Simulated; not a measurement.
`C[O][In]([OH])[F]` + `[NH2][Ga]([Cl])[O][SiH3]` → `[OH][In]([F])[O][SiH3]` + `C[O][Ga]([NH2])[Cl]`  (redistribution)

Computed with an electronic-structure code on PBE0-D4/def2-TZVP structures; ΔE is electronic, products minus reactants. CBS: MP2 limit from def2 TZ/QZ plus the TZ coupled-cluster correction, frozen cores. DFT in def2-TZVPP. B3LYP here is the variant with VWN-RPA as its local correlation; programs differ in this. def2 core potentials past Kr. For Ga, In outer-core shells are correlated without core-valence functions, which leaves a few kJ/mol of doubt a bond. Scalar relativity is left out up to krypton. Each species was taken in one conformer, which may not be the lowest.

```csv
level,ΔE (kJ/mol),difference from CCSD(T)/CBS
r2SCAN-D4,-2.0,1.8
ωB97M-V,-3.7,0.1
PBE0,-3.0,0.8
B3LYP,-2.0,1.8
MP2/def2-TZVPP,-4.3,-0.5
SCS-MP2/def2-TZVPP,-3.9,-0.1
CCSD/def2-TZVPP,-3.8,0.0
CCSD(T)/def2-TZVPP,-3.6,0.2
HF/CBS(def2),-4.0,-0.2
MP2/CBS(def2),-4.4,-0.6
CCSD(T)/CBS,-3.8,0
```

Largest T1 diagnostic among the species: 0.017.

CCSD(T)/CBS has its own doubt, a few kJ/mol and more with outer-core shells, so smaller differences from it don't rank the levels.

Wall times of runs on species here: PBE0-D4/def2-TZVP vibrational analysis (3 runs), 63 s to 2.5 min each. They ran on 2 to 4 threads of Arm Neoverse V1 (where recorded), plus one NVIDIA H100 GPU for one of the runs. Some shared hosts and GPUs; development build.
